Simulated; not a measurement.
A geometry optimisation was started from the structure below. H9NSi3 (intended: SMILES N[SiH2][SiH2][SiH3]), torsions set: N1-Si2-Si3-Si4 = -60 deg, H5-N1-Si2-Si3 = 120 deg, Si2-Si3-Si4-H11 = -60 deg.

```xyz
13

N      1.2549     1.0299     1.4675
Si    -0.3864     1.2113     0.7801
Si    -1.0710    -0.7499    -0.0362
Si     0.3446    -1.4080    -1.6315
H      1.8752     1.6835     0.9396
H      1.2107     1.3836     2.4492
H     -1.3153     1.6524     1.8311
H     -0.3595     2.2061    -0.3021
H     -1.0964    -1.7487     1.0424
H     -2.4186    -0.6003    -0.6048
H      0.3713    -0.4057    -2.7069
H      1.6903    -1.5528    -1.0568
H     -0.0998    -2.7013    -2.1716
```
Charge 0, spin multiplicity 1.

Calculation: PBE0-D3(BJ)/def2-TZVP, restricted.

After 20 energy evaluations the energy has fallen by 34.99 kJ/mol and the intended bonds are there. The end point (C1): minimum. The set torsions now read -56, 67, -63°.

Final geometry:
Bonds (Å): N1–Si2 1.727, N1–H5 1.008, N1–H6 1.008, Si2–Si3 2.352, Si2–H7 1.488, Si2–H8 1.488, Si3–Si4 2.338, Si3–H9 1.493, Si3–H10 1.492, Si4–H11 1.489, Si4–H12 1.490, Si4–H13 1.488; angles (°): Si2–N1–H5 118.9, Si2–N1–H6 118.8, H5–N1–H6 110.2, N1–Si2–Si3 114.5, N1–Si2–H7 107.6, N1–Si2–H8 107.8, Si3–Si2–H7 109.5, Si3–Si2–H8 107.8, H7–Si2–H8 109.5, Si2–Si3–Si4 109.1, Si2–Si3–H9 110.1, Si2–Si3–H10 111.9, Si4–Si3–H9 108.5, Si4–Si3–H10 109.3, H9–Si3–H10 107.9, Si3–Si4–H11 110.0, Si3–Si4–H12 109.6, Si3–Si4–H13 112.6, H11–Si4–H12 107.8, H11–Si4–H13 108.5, H12–Si4–H13 108.2.

Another start of this set ends 0.74 kJ/mol lower at this level (same bonds; that end against this one: another conformation, H–N–Si–Si torsions 51/167° against 67/72°; C1). Bonds are judged by distance (1.2 times the sum of covalent radii, 1.32 for bridging hydrogen, 1.5 where pieces are held stiffly; atoms across a flat four-ring of two O, N, S or halogen bridges, and doubly bridged s-block atoms, are not joined).
